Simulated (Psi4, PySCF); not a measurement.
PySCF was given this input:
```python
from pyscf import gto, scf, dft

mol = gto.Mole()
mol.atom = '''
    Si   -0.000000   -0.000000   -1.529068
    Br    0.000000    0.000000    0.611627
'''
mol.basis = '6-311g**'
mol.charge = 1
mol.spin = 0
mol.verbose = 3
mol.build()

mf = dft.RKS(mol)
mf.xc = 'pbe0'
mf.grids.atom_grid = (99, 590)
mf.grids.prune = None
mf.kernel()
```

Question: Write the same job for Psi4.

Answer: This is not unique; one that fits is 
```
memory 2 GB

molecule {
1 1
Si   -0.00000000   -0.00000000   -1.52906762
Br    0.00000000    0.00000000    0.61162705
}

set {
  basis 6-311g**
  scf_type pk
  puream true
  d_convergence 1e-8
  dft_radial_points 99
  dft_spherical_points 590
}

energy('pbe0')
print_variables()
```

Both were run: PySCF gave -2862.888511 Eh and Psi4 -2862.888512 Eh, 0.001 mEh apart.
